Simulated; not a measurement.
## Nudged elastic band run: F₃H₄OPZr

The input (input.yaml):

```yaml
crystal:
  periodic: [false, false, false]
  atoms:
    - { symbol: Zr, position_ang: [-0.338146, 0.340871, -0.051273] }
    - { symbol: O, position_ang: [-0.547643, 0.419509, 1.839928] }
    - { symbol: H, position_ang: [-0.652079, 0.459436, 2.774158] }
    - { symbol: F, position_ang: [1.513233, 0.436798, -0.518441] }
    - { symbol: F, position_ang: [-1.249777, 1.80886, -0.864204] }
    - { symbol: F, position_ang: [-1.072158, -1.287584, -0.732318] }
    - { symbol: P, position_ang: [2.05748, -3.380795, 1.320085] }
    - { symbol: H, position_ang: [0.880069, -3.489062, 0.546116] }
    - { symbol: H, position_ang: [2.628153, -2.337974, 0.555512] }
    - { symbol: H, position_ang: [1.495967, -2.533959, 2.304636] }
basis:
  gaussian: { orbitals: def2-SVP }
hamiltonian:
  xc: hf
neb:
  order_check: false
  images: 5
  f_tol: 0.03
  max_iterations: 60
  final_atoms:
    - { symbol: Zr, position_ang: [0.37374167, -0.39715637, -0.0734212] }
    - { symbol: O, position_ang: [-0.62897001, -0.6615423, 2.05100461] }
    - { symbol: H, position_ang: [-0.62004673, 0.03711361, 2.69417442] }
    - { symbol: F, position_ang: [1.0312224, -0.04781374, -1.82635393] }
    - { symbol: F, position_ang: [0.3616786, 1.38197242, 0.65687698] }
    - { symbol: F, position_ang: [-1.21369703, -1.40972223, -0.46153615] }
    - { symbol: P, position_ang: [2.38015043, -1.85300526, 0.90974418] }
    - { symbol: H, position_ang: [1.58053868, -2.95128184, 1.312927] }
    - { symbol: H, position_ang: [2.80674263, -2.41678708, -0.3152857] }
    - { symbol: H, position_ang: [-1.35626164, -1.24567721, 2.22606877] }
  initial_path:
    images:
      - { positions_ang: [[-0.338146, 0.340871, -0.051273], [-0.547643, 0.419509, 1.839928], [-0.652079, 0.459436, 2.774158], [1.513233, 0.436798, -0.518441], [-1.249777, 1.80886, -0.864204], [-1.072158, -1.287584, -0.732318], [2.05748, -3.380795, 1.320085], [0.880069, -3.489062, 0.546116], [2.628153, -2.337974, 0.555512], [1.495967, -2.533959, 2.304636]] }
      - { positions_ang: [[-0.22570988, 0.22727241, -0.03396486], [-0.36832349, 0.277686, 2.03349458], [-0.74118094, 0.2091286, 2.76733644], [1.63170461, 0.29402194, -0.5628939], [-1.14547508, 1.74391737, -0.79548662], [-1.0231583, -1.39750157, -0.7102346], [1.87231294, -3.01101142, 1.18188641], [0.82353389, -3.47394635, 0.62433432], [2.64399323, -2.36119511, 0.40958552], [1.24740202, -2.07227189, 2.26014171]] }
      - { positions_ang: [[-0.11327376, 0.11367382, -0.01665671], [-0.18900398, 0.13586301, 2.22706116], [-0.83028288, -0.0411788, 2.76051488], [1.75017622, 0.15124588, -0.60734681], [-1.04117315, 1.67897475, -0.72676923], [-0.9741586, -1.50741914, -0.6881512], [1.68714588, -2.64122783, 1.04368783], [0.76699877, -3.4588307, 0.70255263], [2.65983345, -2.38441621, 0.26365904], [0.99883705, -1.61058478, 2.21564741]] }
      - { positions_ang: [[-0.00083764, 7.523e-05, 0.00065143], [-0.00968447, -0.00595999, 2.42062774], [-0.91938481, -0.2914862, 2.75369332], [1.86864783, 0.00846983, -0.65179971], [-0.93687123, 1.61403212, -0.65805185], [-0.92515891, -1.61733671, -0.6660678], [1.50197882, -2.27144425, 0.90548924], [0.71046366, -3.44371505, 0.78077095], [2.67567368, -2.40763732, 0.11773257], [0.75027207, -1.14889767, 2.17115312]] }
      - { positions_ang: [[0.12402213, -0.1323353, -0.02403944], [-0.21611298, -0.22448743, 2.29742003], [-0.81960545, -0.18195293, 2.73385369], [1.58950602, -0.01029136, -1.04331779], [-0.50402129, 1.53667889, -0.21974224], [-1.02133828, -1.54813189, -0.59789058], [1.79470269, -2.13196458, 0.90690755], [1.00048866, -3.27957064, 0.9581563], [2.71936333, -2.41068724, -0.02660685], [0.04809417, -1.18115751, 2.18945834]] }
      - { positions_ang: [[0.2488819, -0.26474584, -0.04873032], [-0.42254149, -0.44301486, 2.17421232], [-0.71982609, -0.07241966, 2.71401405], [1.31036421, -0.02905255, -1.43483586], [-0.07117135, 1.45932566, 0.21856737], [-1.11751766, -1.47892706, -0.52971336], [2.08742656, -1.99248492, 0.90832587], [1.29051367, -3.11542624, 1.13554165], [2.76305298, -2.41373716, -0.17094628], [-0.65408374, -1.21341736, 2.20776356]] }
      - { positions_ang: [[0.37374167, -0.39715637, -0.0734212], [-0.62897001, -0.6615423, 2.05100461], [-0.62004673, 0.03711361, 2.69417442], [1.0312224, -0.04781374, -1.82635393], [0.3616786, 1.38197242, 0.65687698], [-1.21369703, -1.40972223, -0.46153615], [2.38015043, -1.85300526, 0.90974418], [1.58053868, -2.95128184, 1.312927], [2.80674263, -2.41678708, -0.3152857], [-1.35626164, -1.24567721, 2.22606877]] }
```

Run as:

```bash
$ dft run input.yaml --threads 2 --pin off --max-ram 3072MiB --backend cpu --events-out ev --progress --plain --runs-dir out
```

Output, in part (warnings, iteration lines, the closing report on the highest movable image, with atoms numbered from 0):

```
NEB end point (image 0): max|allowed force component| = 1.922e-2 eV/Å (the criterion of neb.relax_end_points is 1.000e-2)
NEB end point (image 6): max|allowed force component| = 2.028e-2 eV/Å (the criterion of neb.relax_end_points is 1.000e-2)
NEB iter   1: max|band force component| = 2.422e1 eV/Å  barrier→ = 5.7924 eV  barrier← = 5.0881 eV  Δτ_max = 0.2000 Å  (284 SCF iters)
NEB iter   2: max|band force component| = 3.013e0 eV/Å  barrier→ = 3.1107 eV  barrier← = 2.4065 eV  Δτ_max = 0.2000 Å  (213 SCF iters)
NEB iter   3: max|band force component| = 2.800e0 eV/Å  barrier→ = 2.0980 eV  barrier← = 1.3938 eV  Δτ_max = 0.2000 Å  (200 SCF iters)
NEB iter   4: max|band force component| = 7.121e0 eV/Å  barrier→ = 2.2940 eV  barrier← = 1.5898 eV  Δτ_max = 0.1008 Å  (194 SCF iters)
NEB iter   5: max|band force component| = 1.095e0 eV/Å  barrier→ = 1.4335 eV  barrier← = 0.7292 eV  Δτ_max = 0.2000 Å  (191 SCF iters)
NEB iter   6: max|band force component| = 1.523e0 eV/Å  barrier→ = 1.3988 eV  barrier← = 0.6945 eV  Δτ_max = 0.1011 Å  (186 SCF iters)
NEB iter   7: max|band force component| = 6.651e-1 eV/Å  barrier→ = 1.1902 eV  barrier← = 0.4859 eV  Δτ_max = 0.1581 Å  (189 SCF iters)
NEB iter   8: max|band force component| = 4.308e-1 eV/Å  barrier→ = 1.1383 eV  barrier← = 0.4340 eV  CI = image 3  Δτ_max = 0.2000 Å  (190 SCF iters)
NEB iter   9: max|band force component| = 7.241e-1 eV/Å  barrier→ = 1.3318 eV  barrier← = 0.6276 eV  CI = image 3  Δτ_max = 0.1006 Å  (191 SCF iters)
NEB iter  10: max|band force component| = 7.496e-1 eV/Å  barrier→ = 1.4048 eV  barrier← = 0.7005 eV  CI = image 3  Δτ_max = 0.1964 Å  (190 SCF iters)
NEB iter  11: max|band force component| = 1.504e0 eV/Å  barrier→ = 1.5919 eV  barrier← = 0.8876 eV  CI = image 3  Δτ_max = 0.1016 Å  (189 SCF iters)
NEB iter  12: max|band force component| = 1.304e0 eV/Å  barrier→ = 1.6577 eV  barrier← = 0.9535 eV  CI = image 3  Δτ_max = 0.0999 Å  (191 SCF iters)
NEB iter  13: max|band force component| = 1.326e0 eV/Å  barrier→ = 1.7411 eV  barrier← = 1.0368 eV  CI = image 3  Δτ_max = 0.2000 Å  (192 SCF iters)
NEB iter  14: max|band force component| = 1.003e0 eV/Å  barrier→ = 1.9100 eV  barrier← = 1.2057 eV  CI = image 3  Δτ_max = 0.2000 Å  (188 SCF iters)
NEB iter  15: max|band force component| = 6.084e-1 eV/Å  barrier→ = 1.8927 eV  barrier← = 1.1884 eV  CI = image 3  Δτ_max = 0.1957 Å  (191 SCF iters)
NEB iter  16: max|band force component| = 4.953e-1 eV/Å  barrier→ = 1.8522 eV  barrier← = 1.1479 eV  CI = image 3  Δτ_max = 0.1824 Å  (187 SCF iters)
NEB iter  17: max|band force component| = 2.355e-1 eV/Å  barrier→ = 1.8330 eV  barrier← = 1.1288 eV  CI = image 3  Δτ_max = 0.0907 Å  (190 SCF iters)
NEB iter  18: max|band force component| = 1.741e-1 eV/Å  barrier→ = 1.8247 eV  barrier← = 1.1205 eV  CI = image 3  Δτ_max = 0.2000 Å  (192 SCF iters)
NEB iter  19: max|band force component| = 1.351e0 eV/Å  barrier→ = 1.8246 eV  barrier← = 1.1203 eV  CI = image 3  Δτ_max = 0.1025 Å  (191 SCF iters)
NEB iter  20: max|band force component| = 4.684e-1 eV/Å  barrier→ = 1.8140 eV  barrier← = 1.1098 eV  CI = image 3  Δτ_max = 0.0886 Å  (192 SCF iters)
NEB iter  21: max|band force component| = 2.028e-1 eV/Å  barrier→ = 1.8123 eV  barrier← = 1.1080 eV  CI = image 3  Δτ_max = 0.1944 Å  (192 SCF iters)
NEB iter  22: max|band force component| = 7.094e-1 eV/Å  barrier→ = 1.8114 eV  barrier← = 1.1071 eV  CI = image 3  Δτ_max = 0.1015 Å  (192 SCF iters)
NEB iter  23: max|band force component| = 1.937e-1 eV/Å  barrier→ = 1.8102 eV  barrier← = 1.1060 eV  CI = image 3  Δτ_max = 0.2000 Å  (193 SCF iters)
NEB iter  24: max|band force component| = 7.810e-1 eV/Å  barrier→ = 1.8101 eV  barrier← = 1.1058 eV  CI = image 3  Δτ_max = 0.0875 Å  (195 SCF iters)
NEB iter  25: max|band force component| = 2.512e-1 eV/Å  barrier→ = 1.8101 eV  barrier← = 1.1058 eV  CI = image 3  Δτ_max = 0.0988 Å  (197 SCF iters)
NEB iter  26: max|band force component| = 9.720e-1 eV/Å  barrier→ = 1.8100 eV  barrier← = 1.1058 eV  CI = image 3  Δτ_max = 0.0503 Å  (193 SCF iters)
NEB iter  27: max|band force component| = 1.234e-1 eV/Å  barrier→ = 1.8100 eV  barrier← = 1.1058 eV  CI = image 3  Δτ_max = 0.0539 Å  (196 SCF iters)
NEB iter  28: max|band force component| = 5.256e-2 eV/Å  barrier→ = 1.8100 eV  barrier← = 1.1058 eV  CI = image 3  Δτ_max = 0.0274 Å  (197 SCF iters)
NEB iter  29: max|band force component| = 1.288e-1 eV/Å  barrier→ = 1.8100 eV  barrier← = 1.1058 eV  CI = image 3  Δτ_max = 0.0138 Å  (196 SCF iters)
NEB iter  30: max|band force component| = 4.966e-2 eV/Å  barrier→ = 1.8100 eV  barrier← = 1.1058 eV  CI = image 3  Δτ_max = 0.0075 Å  (196 SCF iters)
NEB iter  31: max|band force component| = 1.837e-2 eV/Å  barrier→ = 1.8100 eV  barrier← = 1.1058 eV  CI = image 3  Δτ_max = 0.0000 Å  (516 SCF iters)
Total energy: -20751.72181994 eV, -762.6117108604 hartree
Atom 0 at     0.006134    -0.169586    -0.162602 Å, force     0.000069    -0.000063     0.000209 eV/Å
Atom 1 at    -0.014339    -0.324004     1.959772 Å, force     0.000151     0.000161    -0.000054 eV/Å
Atom 2 at    -0.395705     0.197451     2.655276 Å, force     0.000178    -0.000281     0.000023 eV/Å
Atom 3 at     1.523048     0.531971    -1.071679 Å, force     0.000261     0.000140     0.000007 eV/Å
Atom 4 at    -1.044498     1.416519     0.057771 Å, force    -0.000167    -0.000053    -0.000023 eV/Å
Atom 5 at    -1.165131    -1.228444    -1.223972 Å, force    -0.000239    -0.000159    -0.000226 eV/Å
Atom 6 at     1.401376    -2.399486     0.997020 Å, force     0.000089    -0.000119    -0.000067 eV/Å
Atom 7 at     0.964511    -3.723747     0.875639 Å, force    -0.000043     0.000023    -0.000020 eV/Å
Atom 8 at     2.795542    -2.523147     0.980631 Å, force    -0.000011    -0.000054    -0.000033 eV/Å
Atom 9 at     0.644161    -1.341428     2.106343 Å, force    -0.000287     0.000402     0.000184 eV/Å
Dipole moment:     0.101109    -0.219605     0.747506 e Å
```

The run converged. A vibrational analysis at the climbing image gives one clearly imaginary mode, 1690i cm⁻¹: a first-order saddle point. The orbitals stay closed-shell, which can raise the energy where a bond breaks towards radicals; this wasn't checked here.

Final band (atoms are numbered from 1 in the order of the input):

| image | path coordinate (Å) | energy (kJ/mol) | P7–H10 (Å) | Zr1–P7 (Å) | O2–H10 (Å) |
| --- | --- | --- | --- | --- | --- |
| 0 | 0.00 | 0.0 | 1.41 | 4.63 | 3.62 |
| 1 | 1.05 | 3.1 | 1.41 | 4.38 | 2.65 |
| 2 | 2.11 | 82.4 | 1.42 | 3.70 | 1.83 |
| 3 | 3.16 | 174.6 | 1.71 | 2.87 | 1.22 |
| 4 | 4.63 | 91.2 | 2.62 | 2.75 | 0.95 |
| 5 | 6.10 | 74.3 | 3.09 | 2.69 | 0.95 |
| 6 | 7.57 | 68.0 | 4.01 | 2.67 | 0.95 |

Run time: 5.8 min on 2 threads of Arm Neoverse V1, on a shared host, peak memory 0.33 GiB.
